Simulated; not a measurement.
Input (CCSD(T)/STO-3G):

Input:
```yaml
crystal:
  periodic: [false, false, false]
  atoms:
    - {symbol: C, position_ang: [2.07304060, -0.33808112, 0.25238807]}
    - {symbol: C, position_ang: [0.60253366, -0.33482711, 0.08761830]}
    - {symbol: C, position_ang: [-0.39495890, 0.52994390, -0.07614989]}
    - {symbol: F, position_ang: [-0.56437877, 1.82894377, -0.17342072]}
    - {symbol: O, position_ang: [-1.48254278, -0.28832247, -0.14853914]}
    - {symbol: C, position_ang: [-0.48759414, -1.38738393, 0.02906850]}
    - {symbol: H, position_ang: [2.37485513, -0.79060317, 1.20145341]}
    - {symbol: H, position_ang: [2.45873052, 0.68165878, 0.23407819]}
    - {symbol: H, position_ang: [2.57045911, -0.89596726, -0.54631782]}
    - {symbol: H, position_ang: [-0.71143745, -1.92946816, 0.94672183]}
    - {symbol: H, position_ang: [-0.51098341, -2.03744479, -0.84438590]}
basis:
  gaussian:
    orbitals: STO-3G
magnetization: {spin_polarized: false}
correlation: {method: ccsd_t, electrons: outside_noble_gas}
```

Output:

```
Functional definition: HF
integrals: 0.01 GiB planned
500 factors; integrals over basis functions are off by at most 3.3e-5 eV
mean field: 0.11 GiB planned
mean field evaluation 1: about -8822.3012 eV, gradient 3.1e1 eV
mean field evaluation 2: about -8822.6200 eV, gradient 3.1e1 eV
mean field evaluation 4: about -8825.9425 eV, gradient 2.2e0 eV
mean field evaluation 8: about -8825.9674 eV, gradient 4.8e-4 eV
mean field evaluation 16: about -8825.6335 eV, gradient 2.0e-1 eV
mean field -8825.96735331 eV, -324.3483177786 hartree, gradient 2.5e-6 eV, S^2 0.000000; 0 other end points of the search recorded, 0 dependent functions left out; unrestricted orbitals would lower it
6 core orbitals not correlated
reference -8825.96735331 eV, -324.3483177786 hartree; 17, 17 occupied and 12, 12 virtual orbitals, 500 factors
second order -7.58564143 eV of doubles, -0.00000000 eV of singles
coupled cluster: 0.06 GiB planned
cycle   1  -8.70440927 eV  change    -1.1e0 eV  update   9.8e-2
cycle   2  -9.20795707 eV  change   -5.0e-1 eV  update   3.5e-2
cycle   3  -9.35236367 eV  change   -1.4e-1 eV  update   1.6e-2
cycle   4  -9.36684264 eV  change   -1.4e-2 eV  update   4.2e-3
cycle   5  -9.36736906 eV  change   -5.3e-4 eV  update   1.1e-3
cycle   6  -9.36711306 eV  change    2.6e-4 eV  update   4.0e-4
cycle   7  -9.36703894 eV  change    7.4e-5 eV  update   1.5e-4
cycle   8  -9.36711014 eV  change   -7.1e-5 eV  update   6.6e-5
cycle   9  -9.36714763 eV  change   -3.7e-5 eV  update   2.0e-5
coupled cluster: 0.06 GiB planned
perturbative correction -0.20630693 eV, -0.0075816397 hartree
Total energy: -8835.54080787 eV, -324.7001357445 hartree
```
